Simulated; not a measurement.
The gradient vanishes at this geometry of C2H8OSi.

```xyz
12

C      0.2443    -0.2426    -0.3586
O     -0.6919     0.3475     0.5103
C     -2.0169     0.0981     0.1258
Si     1.9902     0.1513     0.2452
H      0.1169     0.1293    -1.3886
H      0.1071    -1.3355    -0.4045
H     -2.2257     0.5006    -0.8753
H     -2.6689     0.5886     0.8493
H     -2.2357    -0.9789     0.1187
H      2.9575    -0.4841    -0.6910
H      2.2184     1.6189     0.2584
H      2.2049    -0.3933     1.6103
```
Charge 0, spin multiplicity 1.

Q: Minimum or saddle, according to PBE0/def2-TZVP, restricted?

A: Minimum. Modes (cm⁻¹): 94, 147, 181, 234, 373, 517 (the lowest ones). Another start of this set ends 66.4 kcal/mol lower at this level (C[SiH](C)O; Cs).
